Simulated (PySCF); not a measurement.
Match the calculated data to a structure.

All candidates are C6H8N2OSi.

| technique | computed result |
| --- | --- |
| Valence photoelectron | vertical ionisation energy: 8.22 eV [ΔSCF PBE0/def2-SVPD] |
| UV, first state | lowest singlet excitation: 5.20 eV (239 nm, f = 0.001) [TDDFT PBE0/def2-SVPD] |
| NMR, other nuclei | isotropic shieldings of nuclei other than C and H, by class: -52 (1 N), 81 (1 N), 335 (1 O), 376 (1 Si) ppm [GIAO PBE0/pcSseg-1] |
| Rotational structure | rotational constants A, B, C: 4.992, 0.496, 0.455 GHz [PBE0-D3(BJ)/def2-SVP] |
| 1H NMR | chemical shifts (computed TMS as zero) by class: 7.47 (1 H), 7.07 (1 H), 5.42 (2 H), 3.86 (3 H), 3.05 (1 H) ppm [GIAO PBE0/pcSseg-1] |
| Polarisability | 115.9 au [PBE0/def2-SVPD] |
| UV, strongest line | among the 10 lowest singlet transitions: S2 at 5.52 eV (225 nm, f = 0.281) [TDDFT PBE0/def2-SVPD] |
| 13C NMR | chemical shifts (computed TMS as zero) by class: 142.2 (1 C), 133.3 (1 C), 127.3 (1 C), 85.8 (1 C), 80.9 (1 C), 52.7 (1 C) ppm [GIAO PBE0/pcSseg-1] |
| Dipole | 5.45 D [PBE0/def2-SVPD] |
| Triplet | lowest triplet excitation (Tamm–Dancoff): 3.69 eV [TDA PBE0/def2-SVPD] |

Gas-phase values; electronic properties from PySCF, density fitting. Levels stand in brackets. Geometry: PBE0-D3(BJ)/def2-SVP, one conformer, isolated molecule. NMR classes are plain means over equivalent atoms (diastereotopic ones count apart unless rotation or inversion swaps them), as if these changed places fast.

Question: Which candidate is it?
A. `C#Cc1nccn1[SiH2]OC`
B. `C#Cc1cn([SiH2]OC)cn1`
C. `C#C[Si@H](OC)n1ccnc1`
D. `N#CC1(C#N)COCC[SiH2]1`

Answer: B. It is `C#Cc1cn([SiH2]OC)cn1`. Numbering: `[CH:1]#[C:2][c:3]1[cH:4][n:5]([SiH2:6][O:7][CH3:8])[cH:9][n:10]1`. Its formula, C6H8N2OSi, gives 5 degrees of unsaturation: 1 ring and 4 π bonds in the structure found (Kekulé form). 6 carbons fall into 6 classes; from least to most shielded: aromatic CH next to a ring nitrogen [C9] (142.2 ppm), substituted aromatic carbon [C3] (133.3 ppm), aromatic CH next to a ring nitrogen [C4] (127.3 ppm), terminal alkyne carbon [C1] (85.8 ppm), alkyne carbon [C2] (80.9 ppm), methoxy carbon [C8] (52.7 ppm). Hydrogen classes from least to most shielded: 1 H on an aromatic CH next to a ring nitrogen, C9 (7.47 ppm), 1 H on an aromatic CH next to a ring nitrogen, C4 (7.07 ppm), 2 H on an oxygen-bound silicon, Si6 (5.42 ppm), 3 H on a methoxy carbon, C8 (3.86 ppm), 1 H on a terminal alkyne carbon, C1 (3.05 ppm). The other shieldings belong to: -52 ppm, pyridine-type nitrogen [N10]; 81 ppm, pyrrole-type nitrogen [N5]; 335 ppm, silyl ether oxygen [O7]; 376 ppm, oxygen-bound silicon [Si6]. S1 is mainly HOMO→LUMO (weight 0.95); the largest Löwdin shares of the orbital it empties are 0.21 on an aromatic CH next to a ring nitrogen, 0.19 on the terminal alkyne carbon, 0.17 on the substituted aromatic carbon and 0.14 on the alkyne carbon, of the orbital it fills 0.32 on the oxygen-bound silicon, 0.11 on each of 2 atoms of one kind (Si–H hydrogen) and 0.10 on the methoxy carbon. By its constants the optimised geometry is an asymmetric top.

The others, at the same levels:
- `N#CC1(C#N)COCC[SiH2]1` fails: it has 5 carbon classes against 6; its computed 13C shifts are 119.5 (2 C), 73.5 (1 C), 69.1 (1 C), 15.1 (1 C), 7.5 (1 C) ppm, 1H shifts are 4.54 (2 H), 3.87 (2 H), 3.83 (2 H), 1.04 (2 H) ppm and lowest singlet excitation is 6.55 eV (189 nm, f = 0.005) (against 5.20 eV).
- `C#Cc1nccn1[SiH2]OC` fails: its computed 13C shifts are 137.3 (1 C), 134.0 (1 C), 126.6 (1 C), 87.6 (1 C), 79.0 (1 C), 52.5 (1 C) ppm, lowest triplet excitation (Tamm–Dancoff) is 3.47 eV (against 3.69 eV) and strongest line among the 10 lowest singlet transitions is S1 at 5.10 eV (243 nm, f = 0.300) (against S2 at 5.52 eV).
- `C#C[Si@H](OC)n1ccnc1` fails: its computed 13C shifts are 142.9 (1 C), 138.2 (1 C), 123.8 (1 C), 105.7 (1 C), 82.9 (1 C), 52.4 (1 C) ppm, 1H shifts are 7.36 (1 H), 7.33 (1 H), 7.16 (1 H), 5.06 (1 H), 3.84 (3 H), 2.56 (1 H) ppm and vertical ionisation energy is 8.68 eV (against 8.22 eV).

Each candidate is one conformer, not necessarily the lowest. The conformers computed, where there is a choice (atom-mapped SMILES and torsion angles):
- `[CH:1]#[C:2][c:3]1[cH:4][n:5]([SiH2:6][O:7][CH3:8])[cH:9][n:10]1`: C4–N5–Si6–O7 178°, N5–Si6–O7–C8 178°
- `[CH:1]#[C:2][c:3]1[n:4][cH:5][cH:6][n:7]1[SiH2:8][O:9][CH3:10]`: C6–N7–Si8–O9 1°, N7–Si8–O9–C10 -178°
- `[CH:1]#[C:2][Si@H:3]([O:4][CH3:5])[n:6]1[cH:7][cH:8][n:9][cH:10]1`: C2–Si3–O4–C5 35°, C2–Si3–N6–C7 50°

The conformers of `N#CC1(C#N)COCC[SiH2]1` aren't listed.

Wall times with 18 atoms in the input: PBE0/pcSseg-1 NMR shielding (4 runs), 74 to 95 s each; PBE0-D3(BJ)/def2-SVP geometry optimisation, 3.7 min; TDDFT PBE0/def2-SVPD (4 runs), 4.4 to 15 min each. They ran on one thread of Arm Neoverse N1 or Intel Xeon at 2.7 GHz. The times give a sense of scale, and aren't a controlled comparison. The hosts were shared with other jobs, which can slow a run.
